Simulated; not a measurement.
Input (PBE/def2-TZVP):

Input:
```yaml
crystal:
  periodic: [false, false, false]
  atoms:
    - {symbol: Os, position_ang: [-0.00000000, -0.00000000, -0.38114701]}
    - {symbol: O, position_ang: [0.00000000, 0.00000000, 2.56525717]}
    - {symbol: C, position_ang: [0.00000000, 0.00000000, 1.40751920]}
basis:
  gaussian:
    orbitals: def2-TZVP
hamiltonian:
  xc: {name: PBE}
magnetization: {spin_polarized: true, initial_magnetization: 2}
relax: {f_tol: 0.003, max_steps: 100}
```

Output:

```
Functional definition: PBE
integrals: 0.03 GiB planned
683 factors; their error is unknown
mean field: 0.29 GiB planned
mean field evaluation 1: about -5539.1033 eV, gradient 4.9e1 eV
mean field evaluation 2: about -5211.5712 eV, gradient 2.0e2 eV
mean field evaluation 4: about -5541.5230 eV, gradient 4.4e1 eV
mean field evaluation 8: about -5549.4755 eV, gradient 6.1e-1 eV
mean field evaluation 16: about -5549.4761 eV, gradient 4.2e-4 eV
mean field evaluation 32: about -5549.1357 eV, gradient 6.6e-5 eV
mean field evaluation 64: about -5549.4761 eV, gradient 3.9e-6 eV
mean field evaluation 96: about -5548.1301 eV, gradient 3.8e-1 eV
mean field evaluation 128: about -5549.4761 eV, gradient 1.0e-5 eV
mean field -5549.47610818 eV, -203.9394854056 hartree, gradient 1.0e-5 eV, S^2 2.022239; 11 other end points of the search recorded, 0 dependent functions left out
the calculation of the forces begins
reference -5549.47613874 eV, -203.9394865286 hartree; 16, 14 occupied and 86, 88 virtual orbitals, 683 factors
relax step   1: F+E_penalty+E_count = -5549.47610818 eV  Δ(F+E_penalty+E_count) = +0.000e0 eV  max|allowed force component| = 1.760e0 eV/Å  Δτ_max = 0.0000 Å  (418 SCF iters, accepted)
these checks for a lower state are left out or cut short: starts, cluster_reference, orbital_swaps, neighbouring_geometries, increment
integrals: 0.03 GiB planned
683 factors; their error is unknown
mean field: 0.29 GiB planned
mean field -5549.48815920 eV, -203.9399282726 hartree, gradient 9.7e-6 eV, S^2 2.022227; 0 other end points of the search recorded, 0 dependent functions left out
the calculation of the forces begins
reference -5549.48818972 eV, -203.9399293939 hartree; 16, 14 occupied and 86, 88 virtual orbitals, 683 factors
relax step   2: F+E_penalty+E_count = -5549.48815920 eV  Δ(F+E_penalty+E_count) = -1.205e-2 eV  max|allowed force component| = 3.917e-1 eV/Å  Δτ_max = 0.0066 Å  (43 SCF iters, accepted)
these checks for a lower state are left out or cut short: starts, cluster_reference, orbital_swaps, neighbouring_geometries, increment
integrals: 0.03 GiB planned
683 factors; their error is unknown
mean field: 0.29 GiB planned
mean field -5549.48883145 eV, -203.9399529772 hartree, gradient 1.2e-5 eV, S^2 2.022057; 0 other end points of the search recorded, 0 dependent functions left out
the calculation of the forces begins
reference -5549.48886195 eV, -203.9399540980 hartree; 16, 14 occupied and 86, 88 virtual orbitals, 683 factors
relax step   3: F+E_penalty+E_count = -5549.48883145 eV  Δ(F+E_penalty+E_count) = -6.722e-4 eV  max|allowed force component| = 2.384e-2 eV/Å  Δτ_max = 0.0026 Å  (39 SCF iters, accepted)
these checks for a lower state are left out or cut short: starts, cluster_reference, orbital_swaps, neighbouring_geometries, increment
integrals: 0.03 GiB planned
683 factors; their error is unknown
mean field: 0.29 GiB planned
mean field -5549.48884036 eV, -203.9399533047 hartree, gradient 1.2e-5 eV, S^2 2.022093; 0 other end points of the search recorded, 0 dependent functions left out
the calculation of the forces begins
reference -5549.48887086 eV, -203.9399544255 hartree; 16, 14 occupied and 86, 88 virtual orbitals, 683 factors
relax step   4: F+E_penalty+E_count = -5549.48884036 eV  Δ(F+E_penalty+E_count) = -8.913e-6 eV  max|allowed force component| = 8.955e-3 eV/Å  Δτ_max = 0.0005 Å  (40 SCF iters, accepted)
these checks for a lower state are left out or cut short: starts, cluster_reference, orbital_swaps, neighbouring_geometries, increment
integrals: 0.03 GiB planned
683 factors; their error is unknown
mean field: 0.29 GiB planned
mean field evaluation 160: about -5549.4888 eV, gradient 1.6e-5 eV
mean field -5549.48884078 eV, -203.9399533202 hartree, gradient 8.0e-6 eV, S^2 2.022092; 0 other end points of the search recorded, 0 dependent functions left out
the calculation of the forces begins
reference -5549.48887128 eV, -203.9399544409 hartree; 16, 14 occupied and 86, 88 virtual orbitals, 683 factors
relax step   5: F+E_penalty+E_count = -5549.48884078 eV  Δ(F+E_penalty+E_count) = -4.196e-7 eV  max|allowed force component| = 1.663e-5 eV/Å  Δτ_max = 0.0001 Å  (28 SCF iters, accepted)
integrals: 0.03 GiB planned
683 factors; their error is unknown
mean field: 0.29 GiB planned
mean field evaluation 192: about -5549.4888 eV, gradient 2.1e-6 eV
mean field evaluation 224: about -5549.1554 eV, gradient 4.7e-6 eV
mean field evaluation 256: about -5548.8211 eV, gradient 8.9e0 eV
mean field -5549.48884078 eV, -203.9399533202 hartree, gradient 8.0e-6 eV, S^2 2.022092; 12 other end points of the search recorded, 0 dependent functions left out
the calculation of the forces begins
reference -5549.48887128 eV, -203.9399544409 hartree; 16, 14 occupied and 86, 88 virtual orbitals, 683 factors
Total energy: -5549.48887128 eV, -203.9399544409 hartree
Atom 0 at    -0.000000     0.000000    -0.378450 Å, force    -0.000000     0.000000    -0.000005 eV/Å
Atom 1 at    -0.000000     0.000000     2.571584 Å, force     0.000000     0.000000    -0.000011 eV/Å
Atom 2 at     0.000000    -0.000000     1.398496 Å, force     0.000000    -0.000000     0.000017 eV/Å
Dipole moment:    -0.000000    -0.000000    -0.633698 e Å
```

The spin state was set by rule; other spins were not relaxed.
